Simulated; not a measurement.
Harmonic frequencies (cm⁻¹) at PBE0-D4/def2-TZVP from the program: 144, 151, 168, 195, 256, 283, 474, 574, 583, 684, 790, 1149, 1173, 1401, 1407, 3043, 3155, 3166.

Q: Which molecule is it?
A. `[CH3][V](=[O])([Cl])[Cl]`
B. `[CH3][V](=[O])([F])[Cl]`
C. `[NH]=[V]([NH2])([F])[F]`
D. `[O]=[V]([OH])([OH])[F]`

A: B.

Wall times of runs on species here: PBE0-D4/def2-TZVP vibrational analysis (4 runs), 96 s to 3.6 min each. They ran on 4 threads of Arm Neoverse N1 or Arm Neoverse V2 (where recorded). Some shared hosts; development build.
